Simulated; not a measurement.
Program: an electronic-structure code.

The input (input.yaml):

```yaml
accuracy: low
crystal:
  lattice:
    - [8.1, 0.0, 0.0]
    - [0.0, 5.727565, 0.0]
    - [0.0, 0.0, 17.295674]
  atoms:
    - { symbol: Al, position: [0.25, 0.25, 0.0578179] }
    - { symbol: Al, position: [0.75, 0.25, 0.0578179] }
    - { symbol: Al, position: [0.25, 0.75, 0.0578179] }
    - { symbol: Al, position: [0.75, 0.75, 0.0578179] }
    - { symbol: Al, position: [-0.00433484, 0.01647977, 0.12342216] }
    - { symbol: Al, position: [0.48786512, -0.04960826, 0.12702496] }
    - { symbol: Al, position: [-0.01888008, 0.51255638, 0.12920065] }
    - { symbol: Al, position: [0.48759879, 0.45689575, 0.12347393] }
    - { symbol: Al, position: [0.22220362, 0.30328826, 0.23742103] }
    - { symbol: Al, position: [0.75107953, 0.26487044, 0.21406167] }
    - { symbol: Al, position: [0.21038253, 0.76146023, 0.22156733] }
    - { symbol: Al, position: [0.77335555, 0.79800519, 0.21365608] }
    - { symbol: Al, position: [-0.06343658, 0.04695572, 0.29955287] }
    - { symbol: Al, position: [0.49998527, 0.06493919, 0.27799175] }
    - { symbol: Al, position: [-0.04360386, 0.53831452, 0.29102641] }
    - { symbol: Al, position: [0.51397456, 0.52815971, 0.29665048] }
basis:
  ecutwfc: 420.0
kpoints:
  mp_grid: { grid: [2, 2, 1] }
hamiltonian:
  xc: lda
  pseudopotentials: { kind: paw, paw: { folder: soft_1 } }
scf:
  occupations: { method: fermi_dirac, width: 0.05 }
  lower_state_search: "off"
  max_iter: 68
md:
  timestep: 2
  n_steps: 25
  ensemble: nve
  temperature: 1800.0
  initial_velocities: maxwell_boltzmann
  seed: 32709
  friction: 0.01
  constraints: [{ sites: [0, 1, 2, 3] }]
```

Run as:

```bash
$ dft run input.yaml --threads 1 --pin off --max-ram 3072MiB --backend cpu --events-out ev --progress --plain --runs-dir out
```

Problem. What does the program answer?

Solution. The program refused the input.

```
Error: invalid value for `md.friction`: only applies to ensemble: nvt_langevin or npt_langevin — drop it or switch ensemble
```

Run time: a run of the LDA dynamics calculation behind this (16 atoms in its input) lasted 0.02 s of wall time on one thread of Arm Neoverse V2. The host was shared with other jobs. The program was a development build.
